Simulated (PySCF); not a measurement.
A PySCF script (with the pyscf-properties extension) for the NMR shieldings of `N#C[C@H](/C=C\Br)B(N)N`, C4H7BBrN3, on a GFN2-xTB geometry:

```python
import basis_set_exchange as bse
import numpy as np
from pyscf import gto, dft
from pyscf.prop import nmr

atoms = """
N    -0.033148   -2.616344   -1.829575
C     0.057324   -1.562844   -1.389857
C     0.157103   -0.261194   -0.796506
C     1.493311   -0.085948   -0.155943
C     2.189658    1.037210   -0.102311
Br    1.601899    2.669334   -0.874179
B    -1.002126   -0.071344    0.343122
N    -1.426915    1.225613    0.632104
N    -1.491506   -1.192578    1.015719
H     0.012558    0.490878   -1.578487
H     1.908851   -0.959740    0.329266
H     3.142912    1.134372    0.389193
H    -2.117812    1.438618    1.329394
H    -1.066685    2.044267    0.175861
H    -1.229097   -2.132715    0.778173
H    -2.203925   -1.148641    1.722615
"""
names = dict.fromkeys(["N", "C", "Br", "B", "H"], "pcSseg-1")
basis = {el: gto.basis.parse(bse.get_basis(n, elements=[el], fmt="nwchem")) for el, n in names.items()}
mol = gto.M(atom=atoms, basis=basis, charge=0, verbose=0)
mf = dft.RKS(mol, xc="PBE0")
mf.grids.level = 2
mf.grids.alignment = dft.numint.BLKSIZE   # the property module wants whole blocks of grid points
mf.conv_tol = 1e-9
mf.kernel()

calc = nmr.RKS(mf)   # GIAO
C = mf.mo_coeff
Co = C[:, mf.mo_occ > 0]
resp = mf.gen_response(singlet=True, hermi=2)
def vind(x):   # induced exchange potential for any number of trial vectors
    d = np.einsum("pi,xij,qj->xpq", C, 2 * x.reshape(-1, C.shape[1], Co.shape[1]), Co, optimize=True)
    return np.einsum("xpq,pi,qj->xij", resp(d - d.transpose(0, 2, 1)), C, Co, optimize=True).ravel()
mo1, _ = nmr.rhf.solve_mo1(calc, with_cphf=vind)
sigma = calc.kernel(mo1)
for i, s in enumerate(sigma):   # ppm
    print("%2d %-2s %9.2f" % (i, mol.atom_pure_symbol(i), np.trace(s) / 3))
```

Problem. What does it print?

Solution. 
```
 0 N     -26.51
 1 C      60.53
 2 C     163.92
 3 C      44.02
 4 C      59.75
 5 Br   2181.46
 6 B      76.20
 7 N     201.68
 8 N     200.40
 9 H      28.23
10 H      25.31
11 H      25.45
12 H      29.53
13 H      28.60
14 H      28.57
15 H      29.34
```

These numbers come from an equivalent density-fitted implementation of the same equations, which agrees with the script to about 0.01 ppm for H and up to a few tenths of a ppm for heavy atoms, so last digits may differ.

Relativistic effects, spin–orbit coupling among them, are left out; they matter for Br and for the light atoms bonded to it.

Size and cost of the density-fitted run: 212 basis functions, 45 s wall time on 1 thread of an Arm Neoverse V1, shared host; peak memory 0.87 GiB.
